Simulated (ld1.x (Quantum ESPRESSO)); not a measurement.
**Which change was made? (Bk, TM semilocal)**

ld1.x (Quantum ESPRESSO) 7.5 input, shortened:

```
&input
   title='Bk', zed=97., rel=1, dft='BP', iswitch=3,
   config='[Rn] 5f8 6d1 7s2 7p0'
 /
 &inputp
   pseudotype=1, tm=.true., lloc=1,
   nlcc=.false.
 /
3
6S  1  0   2.00   0.00  1.55  1.55  0.0
6D  3  2   1.00   0.00  2.20  2.20  0.0
6P  2  1   6.00   0.00  2.70  2.70  0.0
 &test
   configts(1)='6s2 6p6 6d1 7s2 7p0'
 /
```

Occupied shells without a wave of their own: 7s. They enter only through the test configuration that unscreens the potential.

Cutoffs, loose and tight: the cutoffs (Ry, on a coarse ladder) from which the occupation-weighted sum of valence levels, in a spherical-Bessel basis at the reference potential, stays within 10 and 1 mRy of its value at 400 Ry. They do not see the model core or the augmentation charge, which bear on the density cutoff. Test errors are all-electron minus pseudo excitation energies from the reference, over the configurations 6s2 6p6 6d1 7s1 7p0; 6s2 6p6 6d1 7s0 7p0; 6s2 6p6 6d0 7s0 7p0; 6s2 6p6 6d0 7s2 7p1; 6s2 6p6 6d0 7s2 7p0; 6s2 6p6 6d1 7s0 7p2; 6s2 6p5 6d1 7s2 7p0; variants that change the core or the reference have their own tests. The largest error is taken over the tests solved by every variant that gives reliable tests at all, those not shown here included: 6s2 6p5 6d1 7s2 7p0; 6s2 6p6 6d0 7s0 7p0; 6s2 6p6 6d0 7s2 7p0; 6s2 6p6 6d1 7s0 7p0; 6s2 6p6 6d1 7s1 7p0.

The base gives: outcome: generated; cutoff, loose: 60 Ry; cutoff, tight: 110 Ry; bound ghosts: none; largest test error (meV): -723.

Problem. After one change the result is: outcome: generated; cutoff, loose: 110 Ry; cutoff, tight: 200 Ry; bound ghosts: none; largest test error (meV): -640. Which change was it?
A. all radii scaled by about 0.75 (s 1.16, p 2.04, d 1.66 bohr)
B. all radii scaled by about 1.29 (s 2.00, p 3.48, d 2.84 bohr)
C. all radii scaled by about 1.15 (s 1.78, p 3.10, d 2.52 bohr)

Solution. A. The others give: all radii scaled by about 1.29 (s 2.00, p 3.48, d 2.84 bohr) → outcome: generated, misses its reference levels by 1.25 eV; cutoff, loose: 40 Ry; cutoff, tight: 50 Ry; bound ghosts: none; largest test error (meV): -5485 | all radii scaled by about 1.15 (s 1.78, p 3.10, d 2.52 bohr) → outcome: generated, misses its reference levels by 0.45 eV; cutoff, loose: 50 Ry; cutoff, tight: 90 Ry; bound ghosts: none; largest test error (meV): -2041.

Timing: 4 timed runs behind this needed 4.2 to 5.3 s of wall time each, on one thread (processor not recorded).
